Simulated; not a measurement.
`[SiH3]O[SiH2]O[SiH3]` + H₂ → disiloxane + silanol at 700 K and 1 bar (hydrogenolysis of the Si–O bond).

Gas-phase electronic energies from the program, PBE0-D4/def2-TZVP geometries. CCSD(T)/CBS adds triple-zeta CCSD(T) − MP2 to the extrapolated MP2 energy (def2 sets, frozen cores). This one scheme is used for every species. One conformer a species, not always the lowest.

| species | CCSD(T)/CBS energy (Eh) | H − E (kJ/mol) | S (J/(mol·K)) |
| --- | --- | --- | --- |
| `[SiH3]O[SiH2]O[SiH3]` | -1022.56830 | 305.1 | 575.8 |
| H₂ | -1.17544 | 46.8 | 155.3 |
| `[SiH3]O[SiH3]` | -657.01000 | 210.4 | 431.2 |
| `O[SiH3]` | -366.69042 | 144.6 | 321.7 |

H − E and S are ideal-gas, rigid-rotor, harmonic terms from PBE0-D4/def2-TZVP, for one conformer and one mirror image of each species. The MP2-based limit puts H₂ 0.8 mEh under its directly extrapolated value; such offsets cancel only in part. 1 Eh = 2625.50 kJ/mol, R = 8.31446 J/(mol·K).

Question: By hand: ΔE, ΔH, ΔS and ΔG.

Answer: ΔE = (-657.01000) + (-366.69042) − (-1022.56830) − (-1.17544) = 0.04332 Eh = 113.7 kJ/mol. Δ(H − E) = 210.4 + 144.6 − 305.1 − 46.8 = 3.1, so ΔH = 116.8 kJ/mol. ΔS = 431.2 + 321.7 − 575.8 − 155.3 = 21.8 J/(mol·K). ΔG = 116.8 − 700 × (21.8)/1000 = 101.5 kJ/mol.

Question: By hand: the equilibrium constant, and the temperature at which ΔG would vanish if ΔH and ΔS stayed fixed.

Answer: log₁₀ K = −ΔG/(RT ln 10) = -7.6. ΔG = 0 at ΔH/ΔS = 5358 K, far beyond where these terms or the molecules hold.

ΔH outweighs TΔS. A doubt of 5 kJ/mol in ΔE shifts log₁₀ K by 0.4 here. Other conformers and mirror images would add mixing entropy, several J/(mol·K) or more a flexible species. Modes under 60 cm⁻¹, often nearly free rotors, make the harmonic entropy too high. These are equilibria of isolated gas molecules and say nothing of rates. Largest T1 diagnostic: 0.012 (customary marks: 0.02 for closed shells, 0.045 for open ones).

Wall-clock times of runs on species here (2 to 13 atoms): PBE0-D4/def2-TZVP relaxation (4 runs), 0.15 to 77 s each; PBE0-D4/def2-TZVP vibrational analysis (4 runs), 0.15 s to 4.2 min each. They ran on 2 to 4 threads of Arm Neoverse V1 or Arm Neoverse V2 (where recorded). Some hosts were shared with other jobs. The program was a development build.
